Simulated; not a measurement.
The numbers below are computed, except where a source is named.
Cf77+, configuration [Ar] 3d3. Level of theory: scalar-relativistic Kohn-Sham, exchange-only LDA, spin-polarised, spherical densities, point nucleus; open shells are filled with parallel spins first (spin-orbit coupling, left out, can overturn this in heavy ions) (a radial shooting solver on a logarithmic mesh with Libxc functionals).

Normalised radial functions P(r) = r R(r), r in bohr:

r,3p up
0.001663,0.0640
0.002064,0.0895
0.002562,0.1249
0.003154,0.1717
0.003914,0.2376
0.004858,0.3266
0.006029,0.4448
0.007483,0.5982
0.009213,0.7834
0.01143,1.0144
0.01419,1.2759
0.01761,1.5432
0.02169,1.7627
0.02691,1.8804
0.0334,1.7906
0.04146,1.3946
0.05104,0.6686
0.06335,-0.4024
0.07862,-1.6044
0.09758,-2.6020
0.1201,-3.0391
0.1491,-2.7905
0.1851,-1.9972
0.2297,-1.0834
0.2828,-0.4421
0.3509,-0.1188
0.4356,-0.0198

3p up: eigenvalue -11031.8 eV, 1 radial node at r = 0.0587 bohr, <r> = 0.132 bohr, 90 % of the charge inside 0.197 bohr.

The run behind this needed 0.14 s of wall time on one thread (processor not recorded).
